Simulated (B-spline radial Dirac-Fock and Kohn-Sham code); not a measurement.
## Characteristic X-ray lines: Th²¹⁺

System: thorium as Th²¹⁺, 1s2 2s2 2p6 3s2 3p6 3d10 4s2 4p6 4d10 4f14 5s2 5p6 5d1.

Input of the calculation (task.json; shells as n, l, electrons):

```json
{"items": [{
  "Z": 90,
  "q": 21,
  "cfg": [[1, 0, 2], [2, 0, 2], [2, 1, 6], [3, 0, 2], [3, 1, 6], [3, 2, 10], [4, 0, 2], [4, 1, 6], [4, 2, 10], [4, 3, 14], [5, 0, 2], [5, 1, 6], [5, 2, 1]],
  "A": 232,
  "rrms": 5.7848,
  "do": ["binding"]
}]}
```

Launch: `python xray_run.py task.json out`

The computed values come from a radial finite-basis atomic code: multi-electron Dirac-Fock with separately optimised hole states, Breit and Lamb-shift corrections added in first order. A line energy is the difference of two single-hole energies; the list is a selection of electric-dipole transitions between resolved j subshells. Correlation energy is missing from these numbers.

```
 line  energy (eV)  wavelength (Å)
 K-N3     108697.3         0.11406
 K-N2     108491.5         0.11428
 K-M3     105602.7         0.11741
 K-M2     104817.1         0.11829
 K-L3      93345.0         0.13282
 K-L2      89951.5         0.13783
L1-O3      20366.4         0.60877
L1-N3      19529.7         0.63485
L1-N2      19323.9         0.64161
L2-N4      19001.4         0.65250
L2-N1      18381.1         0.67452
L1-M3      16435.2         0.75438
```
